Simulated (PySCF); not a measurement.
## A survey of 15N NMR shifts

PySCF 2.14.0 with density-fitted response routines calculation with structure optimised with GFN2-xTB and PBE0/pcSseg-1 with gauge-including orbitals; single conformer, isolated molecule, one averaged value for each set of equivalent atoms, non-relativistic Hamiltonian.

Shieldings were converted by a linear fit to measured shifts: 15N (scatter 6.3 ppm rms vs CH3NO2, solution or neat liquid). Occasional misses reach two or three times the rms, and more in compound classes unlike the fitted ones.

Question: Give the 15N shifts of `F[Si@H]1[SiH2]CN1C1CC1`, `F/C=P\N([SiH3])[SiH3]`, `Fc1ccc(-n2cc(F)nn2)cc1`, `C1=NN(c2ccccc2)CC1`.

Answer: 
| compound | environment | δ (ppm) |
| --- | --- | --- |
| F[Si@H]1[SiH2]CN1C1CC1 | nitrogen bonded to 2 C, Si, in a 4-membered ring | -303.3 |
| F/C=P\N([SiH3])[SiH3] | nitrogen bonded to P, 2 Si | -364.3 |
| [F:1][c:2]1[cH:3][cH:4][c:5](-[n:6]2[cH:7][c:8]([F:9])[n:10][n:11]2)[cH:12][cH:13]1 | N11: pyridine-type nitrogen of an azole | -46.4 |
| [F:1][c:2]1[cH:3][cH:4][c:5](-[n:6]2[cH:7][c:8]([F:9])[n:10][n:11]2)[cH:12][cH:13]1 | N10: pyridine-type nitrogen of an azole | -61.1 |
| [F:1][c:2]1[cH:3][cH:4][c:5](-[n:6]2[cH:7][c:8]([F:9])[n:10][n:11]2)[cH:12][cH:13]1 | N6: pyrrole-type ring nitrogen | -142.4 |
| [CH:1]1=[N:2][N:3]([c:4]2[cH:5][cH:6][cH:7][cH:8][cH:9]2)[CH2:10][CH2:11]1 | N2: imine nitrogen | -50.6 |
| [CH:1]1=[N:2][N:3]([c:4]2[cH:5][cH:6][cH:7][cH:8][cH:9]2)[CH2:10][CH2:11]1 | N3: nitrogen bonded to O or N | -232.4 |

Time and hardware: 4 timed runs behind this (PBE0/pcSseg-1 NMR shielding; inputs of 13 to 21 atoms) needed 53 to 74 s of wall time each, on one thread of Arm Neoverse N1 (where recorded). Some hosts were shared, so the times are rough.
